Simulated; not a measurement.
`C[Se]BCl` + `C=C(F)B[SiH3]` → `C=C(F)BCl` + `C[Se]B[SiH3]`  (redistribution)

Calculated with an electronic-structure code (gas phase, PBE0-D4/def2-TZVP geometries, no zero-point term in ΔE). CCSD(T)/CBS is the MP2 limit (def2-TZVPP, def2-QZVPP) plus CCSD(T) − MP2 in def2-TZVPP, frozen cores. DFT in def2-TZVPP. B3LYP here is the variant with VWN-RPA as its local correlation; programs differ in this. HSE06 is defined as in plane-wave codes. For Se outer-core shells are correlated without core-valence functions, which leaves a few kJ/mol of doubt a bond. Scalar relativity is left out up to krypton. One conformer a species, not always the lowest.

```tsv
level	ΔE (kcal/mol)	difference from CCSD(T)/CBS
LDA (SPW92)	-6.5	-0.5
PBE-D4	-6.1	-0.1
revPBE-D4	-5.9	0.1
B97M-V	-6.0	0.0
PBE0-D4	-6.0	0.0
B3LYP-D4	-5.6	0.4
r2SCANh-D4	-6.0	0.0
r2SCAN0-D4	-6.0	0.0
HSE06-D4	-6.0	0.0
BHLYP-D4	-5.6	0.4
CAM-B3LYP-D4	-5.6	0.4
ωB97X-V	-5.4	0.6
ωB97M-V	-5.6	0.4
B2PLYP	-5.8	0.2
PBE-QIDH	-6.1	-0.1
PBE	-6.0	0.0
revPBE	-5.8	0.2
r2SCAN	-6.0	0.0
PBE0	-5.9	0.1
B3LYP	-5.5	0.5
r2SCANh	-6.0	0.0
r2SCAN0	-6.0	0.0
HSE06	-5.9	0.1
BHLYP	-5.4	0.6
CAM-B3LYP	-5.5	0.5
LC-ωPBE	-5.7	0.3
RPA@PBE/def2-TZVPP	-6.0	0.0
HF/def2-SVP	-4.6	1.4
CCSD/def2-SVP	-6.0	0.0
CCSD(T)/def2-SVP	-6.3	-0.3
HF/def2-TZVPP	-4.8	1.2
MP2/def2-TZVPP	-6.2	-0.2
SCS-MP2/def2-TZVPP	-5.8	0.2
CCSD/def2-TZVPP	-6.0	0.0
CCSD(T)/def2-TZVPP	-6.2	-0.2
HF/def2-QZVPP	-4.8	1.2
SCS-MP2/def2-QZVPP	-5.6	0.4
HF/CBS(def2)	-4.8	1.2
MP2/CBS(def2)	-5.9	0.1
CCSD/CBS(def2)	-5.7	0.3
CCSD(T)/CBS	-6.0	0
```

Largest T1 diagnostic among the species: 0.014.

In def2-TZVPP, CCSD(T) changes the Hartree–Fock value by −1.4 kcal/mol (the triples alone add −0.3 kcal/mol) and MP2 changes it by −1.3 kcal/mol. Leaving LDA and LC-ωPBE aside and taking each functional with its dispersion term where it has one, the values spread over 0.7 kcal/mol, from PBE-QIDH to ωB97X-V.

CCSD(T)/CBS has its own doubt, a few kJ/mol and more with outer-core shells, so smaller differences from it don't rank the levels.

Wall times of runs on species here (8 to 11 atoms): revPBE-D4/def2-TZVPP single point (4 runs), 0.75 to 2.3 s each; PBE0-D4/def2-TZVPP single point (4 runs), 1 to 3.5 s each; CCSD(T)/def2-SVP single point (4 runs), 1.7 to 7.5 s each; wB97X-V/def2-TZVPP single point (4 runs), 2.5 to 8.5 s each; MP2/def2-QZVPP single point (4 runs), 8.5 to 27 s each; PBE0-D4/def2-TZVP vibrational analysis (4 runs), 52 s to 3.3 min each. They ran on 2 to 4 threads of various AMD EPYC and Arm Neoverse processors. The hosts were shared with other jobs. The program was a development build.
